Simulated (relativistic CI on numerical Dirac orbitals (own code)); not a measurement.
## Electric-dipole lines of Fl¹¹⁰⁺

These numbers are calculated, not measured: Dirac-Coulomb-Breit CI, orbitals from a KLI potential per configuration, a model potential for QED, unscaled Slater integrals (own radial code, finite nucleus).

Configurations in the expansion (outside the closed core 1s2): 2s², 2s2p, 2p², 2p3s, 2s3s, 2p3p, 2s3p, 2s3d, 2s4s, 2s4p, 2s4d, 2s4f, 3s², 3s3p, 3p². Levels of other configurations are missing.

```
λ vac (Å)           Lower           Upper   A (s⁻¹)  E lower (eV)  E upper (eV)
   0.3343   2s2p ³P°1 [3]   2s3d ³D2 [21]  1.12e+16         295.7       37382.8
   0.4939   2s2p ³P°2 [5]   2s3d ³D3 [25]  9.70e+15       13042.7       38147.2
   0.4968   2s2p ¹P°1 [6]   2s3d ¹D2 [26]  8.72e+15       13218.4       38173.0
   0.9339   2s2p ³P°2 [5]     2p² ³P2 [9]  1.21e+15       13042.7       26318.7
   0.9373   2s3s ³S1 [11]  2p3s ³P°2 [41]  1.18e+15       33410.5       46638.0
   0.9380     2s² ¹S0 [1]   2s2p ¹P°1 [6]  1.56e+15           0.0       13218.4
   0.9411   2s2p ³P°1 [3]     2p² ¹D2 [8]  1.17e+15         295.7       13470.0
   0.9464   2s2p ¹P°1 [6]     2p² ³P2 [9]  1.16e+15       13218.4       26318.7
   1.3672  2s3p ³P°2 [19]   2s4d ³D3 [35]  1.04e+15       37334.1       46402.4
   1.3682  2s3p ¹P°1 [20]   2s4d ¹D2 [37]  9.33e+14       37350.8       46412.4
   1.3729   2s3d ³D1 [22]  2s4f ³F°2 [38]  1.90e+15       37383.9       46414.6
   1.3731   2s3d ³D2 [21]  2s4f ³F°3 [36]  2.10e+15       37382.8       46412.1
   1.4731   2s3d ³D3 [25]  2s4f ³F°4 [39]  2.08e+15       38147.2       46563.5
   1.4772   2s3d ¹D2 [26]  2s4f ¹F°3 [40]  1.97e+15       38173.0       46566.3
   3.1599   2s3s ³S1 [11]  2s3p ³P°2 [19]  1.96e+14       33410.5       37334.1
   3.1905  2p3s ³P°1 [16]   2p3p ³D2 [23]  1.80e+14       33731.1       37617.1
   3.2022  2p3s ³P°2 [41]   2p3p ³D3 [45]  1.89e+14       46638.0       50509.7
   3.2152  2s3p ³P°1 [13]   2s3d ³D2 [21]  1.29e+14       33526.7       37382.8
   7.7073   2s4s ³S1 [27]  2s4p ³P°2 [31]  4.69e+13       44447.5       46056.2
   7.8274  2s4p ³P°1 [29]   2s4d ³D2 [34]  4.02e+13       44491.2       46075.2
```

Terms are leading LS components. Brackets give the number of a level in order of energy, since labels repeat. The list gives strong lines, with weight on those to low levels, without lines whose two gauges differ by over a factor of 2.5, among the lowest 48 of 58 levels, so that lines to higher ones, which can be the strongest, are missing. Levels whose partners in the same complex of configurations lie outside the list can be far off, and so can their lines. Rates are taken at the computed energies, electric ones in the length gauge.

At this charge energies of transitions that change n are usually good to better than 1 %, and those within a shell (Δn = 0) to a few per cent.

LS names give the leading component of a level, which can be under half, so a name can repeat, a term be missing and a line seem to break the LS rules.

Timing: the calculation behind this took 0.46 s of wall time on one thread (processor not recorded).
